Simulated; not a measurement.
At60+, configuration [Ar] 3d7.

Calculated with a radial shooting solver on a logarithmic mesh with Libxc functionals: scalar-relativistic Kohn-Sham, LDA (Slater exchange, VWN5 correlation), spin-polarised, spherical densities, finite nucleus; open shells are filled with parallel spins first (spin-orbit coupling, left out, can overturn this in heavy ions); Fermi nuclear charge, rms radius 5.5391 fm.

Energy parts (hartree):
| part | energy |
|---|---|
| total | -19500.9960 |
| kinetic | 22660.2961 |
| electron-nucleus | -44680.8591 |
| Hartree | 2768.4778 |
| exchange-correlation | -248.9108 |

Orbitals (lengths in bohr, moments of r in powers of bohr; r(max) is where P^2 peaks; r(90%) holds 90 % of the orbital's charge):
| orbital | occ. | eigenvalue (hartree) | r(max) | r(90%) |
|---|---|---|---|---|
| 1s up | 1 | -3667.006 | 0.009310 | 0.0281 |
| 1s down | 1 | -3666.986 | 0.009310 | 0.0281 |
| 2s up | 1 | -782.1912 | 0.05428 | 0.0998 |
| 2s down | 1 | -781.6063 | 0.05426 | 0.0997 |
| 2p up | 3 | -687.6392 | 0.04546 | 0.0956 |
| 2p down | 3 | -687.1439 | 0.04543 | 0.0955 |
| 3s up | 1 | -287.9439 | 0.1504 | 0.235 |
| 3s down | 1 | -287.2767 | 0.1505 | 0.235 |
| 3p up | 3 | -260.7254 | 0.1503 | 0.240 |
| 3p down | 3 | -260.0686 | 0.1504 | 0.240 |
| 3d up | 5 | -236.6390 | 0.1212 | 0.222 |
| 3d down | 2 | -235.8338 | 0.1213 | 0.222 |

The highest occupied level is 3d down at -6417.4 eV. The density falls to 0.001 e/bohr^3 at r = 0.54 bohr. For comparison, the ionisation energy in NIST's Atomic Spectra Database is 6445 eV (theoretical). In exact Kohn-Sham theory the highest level is minus the ionisation energy, but local and semilocal functionals leave it too shallow, through self-interaction and a potential that decays too fast; potentials with the right tail come closer. The electron density at the nucleus is 3.768e+06 e/bohr^3 (large components only). Summed over all electrons, <r^2> = 0.4456 bohr^2, which gives a Langevin (diamagnetic) susceptibility term of -0.353 x 10^-6 cm^3/mol.

Time and hardware: the run behind this took 0.13 s on one thread (processor not recorded).
